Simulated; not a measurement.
Charge is removed step by step from the 6s down level of Fr, starting from [Xe] 4f14 5d10 6s(up 1, down 1) 6p6 7s1. Method: scalar-relativistic Kohn-Sham, r2SCAN, spin-polarised, spherical densities, finite nucleus; open shells are filled with parallel spins first (spin-orbit coupling, left out, can overturn this in heavy ions); meta-GGA in the generalised Kohn-Sham scheme; Fermi nuclear charge, rms radius 5.6951 fm; computed with a radial shooting solver on a logarithmic mesh with Libxc functionals.

removed (e)  E - E(0) (eV)  eigenvalue (eV)  E minus straight line (eV)
0                    0.000          -29.232                       0.000
0.1                  2.964          -30.090                      -0.402
0.2                  6.015          -30.962                      -0.719
0.3                  9.153          -31.846                      -0.947
0.4                 12.381          -32.742                      -1.086
0.5                 15.698          -33.647                      -1.135
0.6                 19.106          -34.561                      -1.094
0.7                 22.607          -35.485                      -0.960
0.8                 26.199          -36.416                      -0.734
0.9                 29.886          -37.356                      -0.414
1                   33.667          -38.305                       0.000

Removing the whole electron costs 33.667 eV by Delta-SCF, against 29.232 eV from minus the eigenvalue at the starting occupation. Slater's transition state (half an electron removed) gives 33.647 eV. Integrating minus the eigenvalue over the occupation (Janak's theorem) gives 33.687 eV. In this scalar-relativistic scheme the density is built from large components alone, so the theorem holds only approximately. The mean slope of the eigenvalue, de/dn, is 9.07 eV per electron.

Time and hardware: 11 timed runs behind this needed 0.28 to 0.3 s of wall time each (median 0.29 s), on one thread (processor not recorded).
